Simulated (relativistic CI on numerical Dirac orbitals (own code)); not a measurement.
Radial Dirac CI calculation of Mc II.

Command:

```sh
python run_levels.py task.json out
```

Input:

```
atom Mc  Z=115  charge=1  electrons=114
nucleus A=290  rms_radius_fm=6.1036
hamiltonian dirac-coulomb  breit=on  qed=off  c_scale=0.8
orbitals kli  potential=per-configuration
slater_scale 1
correlation none
mixing on
grid step=0.0125 r_max=161.8
scf mixing=0.4 start=green max_iterations=20 tolerance=2e-08 node_fill=0.05
configurations
  [Rn] 5f14 6d10 7s2 7p2
  [Rn] 5f14 6d10 7s2 7p 7d
end
```

Output:

```
SCF 1: [Rn] 5f14 6d10 7s2 7p2
 iter      energy (Ha)   residual   last orbital (Ha)
    1    -62490.123264   8.55e+00     -0.86671
    2    -62702.163848   4.35e+00     -0.46334
    3    -62760.145934   1.80e+00     -0.42241
    4    -62784.278976   1.45e-01     -0.44047
    5    -62784.744905   9.45e-02     -0.42791
    6    -62785.942607   2.84e-02     -0.42114
    7    -62786.022066   6.23e-03     -0.42570
    8    -62786.026622   2.60e-03     -0.42496
    9    -62786.026689   1.11e-04     -0.42454
   10    -62786.026669   6.83e-06     -0.42456
   11    -62786.026664   1.37e-06     -0.42456
   12    -62786.026652   6.32e-08     -0.42456
   13    -62786.026652   8.14e-09     -0.42456
SCF 2: [Rn] 5f14 6d10 7s2 7p 7d
 iter      energy (Ha)   residual   last orbital (Ha)
    1    -62490.804714   8.54e+00     -0.29288
    2    -62701.530893   4.35e+00     -0.21063
    3    -62759.684265   1.79e+00     -0.20282
    4    -62783.699200   1.34e-01     -0.20630
    5    -62784.394728   7.52e-02     -0.20266
    6    -62785.377264   3.16e-02     -0.20227
    7    -62785.450043   7.53e-03     -0.20319
    8    -62785.454235   1.92e-04     -0.20294
    9    -62785.455503   1.16e-04     -0.20293
   10    -62785.455667   2.10e-05     -0.20293
   11    -62785.455616   3.72e-06     -0.20293
   12    -62785.455610   2.43e-08     -0.20293
   13    -62785.455610   1.89e-08     -0.20293
orbital energies (Ha): 6s -11.2852  6p1/2 -10.2111  6p3/2 -2.9659  6d3/2 -1.1404  6d5/2 -0.8849  7s -1.7681  7p1/2 -1.3363  7p3/2 -0.4246
configuration averages (Ha): Dirac-Coulomb, Breit, QED
  7p2                         -62786.026652  218.253804    0.000000
  7p 7d                       -62785.455610  218.248297    0.000000
levels: no., configuration, term, J, E (cm-1), weight
   1 7p2                    3P   0                0.0  0.67
   2 7p2                    3P   1           204446.2  1.00
   3 7p2                    1D   2           206008.9  0.66
   4 7p 7d                  3F*  2           247993.2  0.75
   5 7p 7d                  3D*  1           248466.9  0.50
   6 7p 7d                  3P*  2           248939.5  0.48
   7 7p 7d                  3F*  3           249069.5  0.45
   8 7p2                    3P   2           445246.2  0.66
   9 7p2                    1S   0           455397.6  0.67
  10 7p 7d                  1D*  2           490892.5  0.55
  11 7p 7d                  3F*  4           491945.7  1.00
  12 7p 7d                  3D*  3           492633.3  0.50
  13 7p 7d                  3P*  1           494526.2  0.69
  14 7p 7d                  3P*  0           494544.7  1.00
lowest total energy -62569.086597 Ha
warning: orbitals of one symmetry overlap by 7.4e-03
end: converged
```

Against the reference input this run has: speed of light × 0.8, iteration limit 20, QED terms off. The reference run ends at -50796.753810 Ha with Breit and QED terms. With a changed speed of light or nuclear radius the levels are not those of the real ion, and the QED model is not rescaled.

With so few configurations and no correlation, terms lie too far apart (by 10 to 50 % or more near neutrality), their order can be wrong, and levels of other configurations are missing.
